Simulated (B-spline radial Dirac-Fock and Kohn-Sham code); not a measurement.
## Compton profile of Rn⁴⁶⁺

System: radon as Rn⁴⁶⁺ in the configuration 1s2 2s2 2p6 3s2 3p6 3d10 4s2 4p6 4d4.

Level of theory: the impulse approximation on Dirac-Fock orbitals of the configuration average with a finite nucleus; a radial atomic solver. pz is in atomic units of momentum; subshell profiles are per electron, for a selection of subshells; open shells are spread over both j values by their weights.

| pz | J total | J 1s1/2 | J 2p3/2 | J 4p3/2 | J 4d5/2 |
| --- | --- | --- | --- | --- | --- |
| 0 | 1.682 | 0.00824 | 0.0164 | 0.0751 | 0.0558 |
| 0.57 | 1.676 | 0.00823 | 0.0164 | 0.0751 | 0.0558 |
| 0.81 | 1.670 | 0.00823 | 0.0164 | 0.0751 | 0.0558 |
| 1.1 | 1.660 | 0.00823 | 0.0164 | 0.0749 | 0.0558 |
| 1.6 | 1.634 | 0.00823 | 0.0164 | 0.0744 | 0.0558 |
| 2.3 | 1.582 | 0.00822 | 0.0164 | 0.0722 | 0.0557 |
| 3.2 | 1.489 | 0.00821 | 0.0164 | 0.0662 | 0.0550 |
| 4.6 | 1.300 | 0.00818 | 0.0164 | 0.0496 | 0.0515 |
| 6.5 | 1.025 | 0.00812 | 0.0163 | 0.0244 | 0.0393 |
| 9.2 | 0.7336 | 0.00801 | 0.0161 | 0.00843 | 0.0175 |
| 13 | 0.5012 | 0.00780 | 0.0152 | 0.00704 | 0.00425 |
| 18 | 0.3063 | 0.00743 | 0.0132 | 0.00296 | 0.00322 |
| 26 | 0.1458 | 0.00667 | 0.00903 | 0.000547 | 0.00168 |
| 37 | 0.06248 | 0.00548 | 0.00432 | 0.000451 | 0.000346 |
| 52 | 0.02493 | 0.00393 | 0.00137 | 0.000174 | 4.10e-05 |
| 74 | 0.009199 | 0.00224 | 0.000270 | 3.32e-05 | 2.93e-06 |

J(0) = 1.682. The 4p3/2 subshell gives the largest part, 18 %.

Mean momentum ⟨p⟩ by subshell (a.u.): 1s1/2 98.3, 2s1/2 35.0, 2p1/2 45.7, 2p3/2 38.2, 3s1/2 17.8, 3p1/2 21.2, 3p3/2 19.0, 3d3/2 22.7, 3d5/2 22.0, 4s1/2 10.7, 4p1/2 12.0, 4p3/2 11.2, 4d3/2 12.7, 4d5/2 12.4.

Values without a named source are computed, but for edge energies of neutral atoms, which are taken from tables.
